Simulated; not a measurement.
All-electron atom: the berkelium ion Bk+ in [Rn] 5f9 7s1.

Calculated with a radial shooting solver on a logarithmic mesh with Libxc functionals: Dirac Kohn-Sham, PBE, spin-unpolarised, spherical densities, finite nucleus; open shells fill j = l - 1/2 first; Fermi nuclear charge, rms radius 5.82 fm (estimated from 0.836 A^(1/3) + 0.57 fm).

Energy parts (hartree):
| part | energy |
|---|---|
| total | -32198.9566 |
| kinetic | 40598.8274 |
| electron-nucleus | -84171.5813 |
| Hartree | 11902.4098 |
| exchange-correlation | -528.6125 |

Orbitals (lengths in bohr, moments of r in powers of bohr; r(max) is where P^2 peaks; r(90%) holds 90 % of the orbital's charge):
[
 {"orbital": "1s1/2", "occ.": "2", "eigenvalue (hartree)": "-4840.059", "<r^4>": "1.474e-07", "r(max)": "0.007361", "r(90%)": "0.0235"},
 {"orbital": "2s1/2", "occ.": "2", "eigenvalue (hartree)": "-922.7703", "<r^4>": "0.00001943", "r(max)": "0.04472", "r(90%)": "0.0827"},
 {"orbital": "2p1/2", "occ.": "2", "eigenvalue (hartree)": "-892.6511", "<r^4>": "0.00001089", "r(max)": "0.03138", "r(90%)": "0.0712"},
 {"orbital": "2p3/2", "occ.": "4", "eigenvalue (hartree)": "-709.0478", "<r^4>": "0.00002260", "r(max)": "0.04098", "r(90%)": "0.0857"},
 {"orbital": "3s1/2", "occ.": "2", "eigenvalue (hartree)": "-236.9816", "<r^4>": "0.0006894", "r(max)": "0.1266", "r(90%)": "0.201"},
 {"orbital": "3p1/2", "occ.": "2", "eigenvalue (hartree)": "-222.9641", "<r^4>": "0.0005773", "r(max)": "0.1167", "r(90%)": "0.193"},
 {"orbital": "3p3/2", "occ.": "4", "eigenvalue (hartree)": "-180.0747", "<r^4>": "0.0009810", "r(max)": "0.1356", "r(90%)": "0.220"},
 {"orbital": "3d3/2", "occ.": "4", "eigenvalue (hartree)": "-157.8354", "<r^4>": "0.0006120", "r(max)": "0.1038", "r(90%)": "0.196"},
 {"orbital": "3d5/2", "occ.": "6", "eigenvalue (hartree)": "-149.4069", "<r^4>": "0.0007098", "r(max)": "0.1088", "r(90%)": "0.203"},
 {"orbital": "4s1/2", "occ.": "2", "eigenvalue (hartree)": "-62.34019", "<r^4>": "0.01362", "r(max)": "0.2809", "r(90%)": "0.421"},
 {"orbital": "4p1/2", "occ.": "2", "eigenvalue (hartree)": "-55.86279", "<r^4>": "0.01364", "r(max)": "0.2762", "r(90%)": "0.422"},
 {"orbital": "4p3/2", "occ.": "4", "eigenvalue (hartree)": "-44.38478", "<r^4>": "0.02191", "r(max)": "0.3123", "r(90%)": "0.474"},
 {"orbital": "4d3/2", "occ.": "4", "eigenvalue (hartree)": "-34.08526", "<r^4>": "0.02227", "r(max)": "0.2993", "r(90%)": "0.478"},
 {"orbital": "4d5/2", "occ.": "6", "eigenvalue (hartree)": "-32.01469", "<r^4>": "0.02528", "r(max)": "0.3094", "r(90%)": "0.494"},
 {"orbital": "4f5/2", "occ.": "6", "eigenvalue (hartree)": "-18.44931", "<r^4>": "0.02461", "r(max)": "0.2599", "r(90%)": "0.491"},
 {"orbital": "4f7/2", "occ.": "8", "eigenvalue (hartree)": "-17.88600", "<r^4>": "0.02615", "r(max)": "0.2643", "r(90%)": "0.499"},
 {"orbital": "5s1/2", "occ.": "2", "eigenvalue (hartree)": "-14.28475", "<r^4>": "0.2300", "r(max)": "0.5757", "r(90%)": "0.849"},
 {"orbital": "5p1/2", "occ.": "2", "eigenvalue (hartree)": "-11.65995", "<r^4>": "0.2690", "r(max)": "0.5888", "r(90%)": "0.884"},
 {"orbital": "5p3/2", "occ.": "4", "eigenvalue (hartree)": "-8.77623", "<r^4>": "0.4375", "r(max)": "0.6617", "r(90%)": "0.998"},
 {"orbital": "5d3/2", "occ.": "4", "eigenvalue (hartree)": "-4.92085", "<r^4>": "0.7000", "r(max)": "0.7053", "r(90%)": "1.13"},
 {"orbital": "5d5/2", "occ.": "6", "eigenvalue (hartree)": "-4.49190", "<r^4>": "0.8093", "r(max)": "0.7286", "r(90%)": "1.17"},
 {"orbital": "6s1/2", "occ.": "2", "eigenvalue (hartree)": "-2.21731", "<r^4>": "5.743", "r(max)": "1.216", "r(90%)": "1.90"},
 {"orbital": "6p1/2", "occ.": "2", "eigenvalue (hartree)": "-1.45065", "<r^4>": "9.493", "r(max)": "1.322", "r(90%)": "2.16"},
 {"orbital": "6p3/2", "occ.": "4", "eigenvalue (hartree)": "-1.00726", "<r^4>": "18.96", "r(max)": "1.535", "r(90%)": "2.57"},
 {"orbital": "5f5/2", "occ.": "6", "eigenvalue (hartree)": "-0.38775", "<r^4>": "8.596", "r(max)": "0.8905", "r(90%)": "1.99"},
 {"orbital": "7s1/2", "occ.": "1", "eigenvalue (hartree)": "-0.33896", "<r^4>": "331.9", "r(max)": "3.165", "r(90%)": "5.28"},
 {"orbital": "5f7/2", "occ.": "3", "eigenvalue (hartree)": "-0.33454", "<r^4>": "10.92", "r(max)": "0.9095", "r(90%)": "2.09"}
]

The highest occupied level is 5f7/2 at -9.103 eV. Summed over all electrons, <r^2> = 70.58 bohr^2, which gives a Langevin (diamagnetic) susceptibility term of -55.9 x 10^-6 cm^3/mol. For comparison, the ionisation energy in NIST's Atomic Spectra Database is 11.9 eV (semi-empirical). In exact Kohn-Sham theory the highest level is minus the ionisation energy, but local and semilocal functionals leave it too shallow, through self-interaction and a potential that decays too fast; potentials with the right tail come closer.

Beside tabulated values, note that spin-unpolarised runs miss the spin-polarisation part of the exchange energy of open shells.

Timing: the calculation behind this needed 0.27 s (wall time) on one thread (processor not recorded).
